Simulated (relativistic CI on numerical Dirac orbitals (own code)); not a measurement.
# Sensitivity of the levels of Sg LXXV to α and to the nuclear radius

Calculated at this level of theory: Dirac-Coulomb-Breit CI, KLI orbitals optimised for each configuration, derivatives by finite differences, unscaled Slater integrals, QED left out (own radial code, finite nucleus).

CI space (outside the closed core [Ar] 3d10): 4s2 4p2, 4s2 4p 4d, 4s 4p3, 4s2 4d2, 4s2 4p 4f, 4p4, 4s 4p2 4d, 4s2 4f2. Levels of other configurations are missing.

With x = (α/α₀)² − 1 an excitation energy changes as ω = ω₀ + qx; K = 2q/ω₀ is the relative enhancement. Terms are leading LS components, so labels can repeat. The field-shift factor is F = δν/δ⟨r²⟩ for the transition from the lowest level.

Lowest level 4s2 4p2 3P_0.

| Level | ω₀ (cm⁻¹) | q (cm⁻¹) | K | F (GHz/fm²) |
| --- | --- | --- | --- | --- |
| 4s2 4p2 3P_1 | 5506318 | 8.979e+06 | 3.26 | -11500 |
| 4s2 4p2 1D_2 | 5560479 | 8.965e+06 | 3.22 | -11500 |
| 4s 4p3 3P°_2 | 7109268 | 9.451e+06 | 2.66 | -61600 |
| 4s 4p3 1P°_1 | 7305807 | 9.41e+06 | 2.58 | -58500 |
| 4s2 4p 4d 3F°_2 | 7717941 | 9.155e+06 | 2.37 | -11300 |
| 4s2 4p 4d 3D°_1 | 8002135 | 9.181e+06 | 2.29 | -14600 |
| 4s2 4p 4d 3P°_2 | 8905593 | 1.028e+07 | 2.31 | -11400 |
| 4s2 4p 4d 3F°_3 | 8922525 | 1.029e+07 | 2.31 | -11000 |
| 4s 4p2 4d 3D_1 | 9320544 | 9.65e+06 | 2.07 | -61900 |
| 4s 4p2 4d 3D_2 | 9379254 | 9.659e+06 | 2.06 | -61900 |
| 4s 4p2 4d 3D_3 | 10468132 | 1.077e+07 | 2.06 | -61000 |
| 4s 4p2 4d 3D_2 | 10585701 | 1.078e+07 | 2.04 | -61600 |
| 4s2 4p2 3P_2 | 11105376 | 1.757e+07 | 3.16 | -22800 |

At this charge energies of transitions that change n are usually good to better than 1 %, and those within a shell (Δn = 0) to a few per cent.
